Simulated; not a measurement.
Consider the formal exchange of groups at the Al–O bond: `C[SiH](F)[O][AlH2]` + `CCOCCCl` → `[AlH2][O]CCCl` + `CCO[SiH](C)F`.

Isolated molecules relaxed with PBE0-D4/def2-TZVP; ΔE leaves out vibrations. CCSD(T)/CBS is the MP2 limit (def2-TZVPP, def2-QZVPP) plus CCSD(T) − MP2 in def2-TZVPP, frozen cores. DFT in def2-TZVPP. One conformer a species, not always the lowest.

`C[SiH](F)[O][AlH2]`:

Z-matrix (Å, degrees):
```
C
Si 1 1.848
H 1 1.093 2 110.9
H 1 1.093 2 110.5 3 -120.0
H 1 1.093 2 110.8 3 120.1
F 2 1.602 1 108.1 3 -60.8
O 2 1.613 1 111.3 3 58.8
H 2 1.483 1 112.8 3 -177.9
Al 7 1.687 2 167.9 1 -128.3
H 9 1.579 7 117.0 2 -172.3
H 9 1.578 7 118.7 2 8.1
```

`CCOCCCl`:

Z-matrix (Å, degrees):
```
C
C 1 1.507
H 1 1.092 2 110.5
H 1 1.092 2 110.3 3 120.1
H 1 1.092 2 110.6 3 -120.0
O 2 1.411 1 108.5 3 59.3
H 2 1.100 1 110.7 3 -60.8
H 2 1.099 1 110.2 3 -179.2
C 6 1.402 2 114.3 1 -178.0
C 9 1.517 6 111.3 2 -84.3
H 9 1.098 6 111.3 2 38.5
H 9 1.092 6 107.3 2 156.3
Cl 10 1.780 9 109.9 6 -178.8
H 10 1.089 9 112.0 6 62.3
H 10 1.089 9 110.7 6 -59.9
```

`[AlH2][O]CCCl`:

Z-matrix (Å, degrees):
```
C
O 1 1.397
C 1 1.514 2 108.9
H 1 1.096 2 109.8 3 119.3
H 1 1.098 2 112.3 3 -121.2
Al 2 1.692 1 133.6 3 123.4
Cl 3 1.779 1 110.2 2 177.9
H 3 1.089 1 110.7 2 58.7
H 3 1.090 1 111.1 2 -63.0
H 6 1.583 2 118.2 1 -0.7
H 6 1.575 2 115.9 1 179.6
```

`CCO[SiH](C)F`:

Z-matrix (Å, degrees):
```
C
C 1 1.508
H 1 1.093 2 110.3
H 1 1.092 2 110.5 3 120.0
H 1 1.092 2 110.6 3 -120.1
O 2 1.417 1 109.2 3 -179.8
H 2 1.096 1 110.3 3 -59.3
H 2 1.098 1 110.2 3 59.3
Si 6 1.628 2 126.1 1 -176.5
C 9 1.852 6 113.2 2 53.5
F 9 1.603 6 109.5 2 -65.8
H 9 1.478 6 105.7 2 178.5
H 10 1.093 9 110.8 6 58.4
H 10 1.093 9 111.4 6 -62.3
H 10 1.093 9 110.3 6 178.1
```

```tsv
level	ΔE (kcal/mol)	difference from CCSD(T)/CBS
PBE-D4	7.8	-1.4
r2SCAN-D4	8.8	-0.4
ωB97M-V	8.6	-0.6
B2PLYP	8.8	-0.4
PBE	7.9	-1.3
r2SCAN	8.8	-0.4
PBE0	8.6	-0.6
HF/def2-TZVPP	9.8	0.6
MP2/def2-TZVPP	9.3	0.1
SCS-MP2/def2-TZVPP	9.3	0.1
CCSD(T)/def2-TZVPP	9.2	0.0
HF/def2-QZVPP	9.9	0.7
MP2/def2-QZVPP	9.3	0.1
SCS-MP2/def2-QZVPP	9.3	0.1
HF/CBS(def2)	9.9	0.7
MP2/CBS(def2)	9.3	0.1
CCSD(T)/CBS	9.2	0
```

Largest T1 diagnostic among the species: 0.012.

CCSD(T)/CBS has its own doubt, a few kJ/mol and more with outer-core shells, so smaller differences from it don't rank the levels.

Wall-clock times of runs on species here (11 to 15 atoms): PBE-D4/def2-TZVPP single point (4 runs), 2 to 4.5 s each on 2 to 4 threads, plus one NVIDIA H100 GPU for 2 of the runs; B97M-V/def2-TZVPP single point (2 runs), 3.7 to 12 s each on 2 to 4 threads, plus one NVIDIA H100 GPU for one of the runs; MP2/def2-QZVPP single point (4 runs), 4.4 to 34 s each on 2 to 4 threads, plus one NVIDIA H100 GPU for 2 of the runs; PBE0-D4/def2-TZVP vibrational analysis (2 runs), 2.4 to 3.1 min each on 2 to 4 threads, plus one NVIDIA H100 GPU for one of the runs. They ran on various AMD EPYC and Arm Neoverse processors. The hosts and some GPUs were shared, so the times are rough. The program was a development build.
